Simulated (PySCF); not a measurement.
Members of one family of related compounds. Computed with TDDFT PBE0/def2-SVPD, vertical, gas phase, core orbitals frozen in the response in PySCF. Geometries: PBE0-D3(BJ)/def2-SVP; one conformer of each isolated species. Triplets are in the Tamm–Dancoff approximation. 'Strongest' means the level of largest summed f among the lowest 10 singlets; it needn't be the same kind of state in each.

Question: Rank by computed lowest triplet energy, lowest first.
A. BEt2(vinyl), `C=CB(CC)CC`
B. BEt2(OMe), `CCB(CC)OC`
C. BEt2Cl, `CCB(Cl)CC`
D. BEt2(OH), `CCB(O)CC`
E. BEt2H, `[H]B(CC)CC`
F. BEt2(NCO), `CCB(CC)N=C=O`

Answer: A (3.69 eV), F (4.57 eV), E (5.14 eV), C (5.28 eV), B (5.85 eV), D (6.07 eV).

```csv
SMILES,T1 (eV),S1 (eV),strongest (eV),HOMO (eV),α (au),first f ≥ 0.01 (nm),S1 mainly
C=CB(CC)CC,3.69,4.97,6.06,-7.95,89.4,204,H→L (81%)
CCB(CC)N=C=O,4.57,4.87,8.10,-7.78,86.5,182,H→L (98%)
[H]B(CC)CC,5.14,5.70,8.59,-8.22,65.8,153,H→L (98%)
CCB(Cl)CC,5.28,5.68,7.56,-8.14,77.3,172,H→L (99%)
CCB(CC)OC,5.85,6.33,8.10,-7.63,80.2,157,H→L (82%)
CCB(O)CC,6.07,6.57,8.47,-7.88,68.0,178,H→L+1 (94%)
```

H and L stand for HOMO and LUMO.

- `C=CB(CC)CC`: Löwdin shares by element: HOMO carbon 42% or more, boron 19% (atoms not listed hold the other 38%); LUMO carbon 52% or more, boron 25% (atoms not listed hold the other 23%).
- `CCB(CC)N=C=O`: Löwdin shares by element: HOMO nitrogen 22%, oxygen 15%, boron 14%, carbon 13% or more (atoms not listed hold the other 36%); LUMO boron 31%, nitrogen 14%, carbon 12% or more, oxygen 11% (atoms not listed hold the other 31%).
- `[H]B(CC)CC`: Löwdin shares by element: HOMO carbon 49% or more, boron 22% (atoms not listed hold the other 28%); LUMO boron 43%, carbon 19% or more, hydrogen 9% or more (atoms not listed hold the other 30%).
- `CCB(Cl)CC`: Löwdin shares by element: HOMO chlorine 41%, carbon 26% or more, boron 16% (atoms not listed hold the other 17%); LUMO boron 43%, carbon 22% or more, chlorine 20% (atoms not listed hold the other 15%).
- `CCB(CC)OC`: Löwdin shares by element: HOMO carbon 35% or more, boron 19%, oxygen 17% (atoms not listed hold the other 29%); LUMO boron 35%, carbon 18% or more, oxygen 15% (atoms not listed hold the other 32%).
- `CCB(O)CC`: Löwdin shares by element: HOMO carbon 38% or more, boron 21%, oxygen 11% (atoms not listed hold the other 30%); LUMO boron 38%, hydrogen 18% or more, oxygen 17% (atoms not listed hold the other 27%).


Run times: 6 timed runs behind this (TDDFT PBE0/def2-SVPD; inputs of 16 to 20 atoms) needed 40 to 81 s of wall time each (median 63 s), on one thread of Arm Neoverse N1 or Arm Neoverse V1. The hosts were shared, so the times are rough.
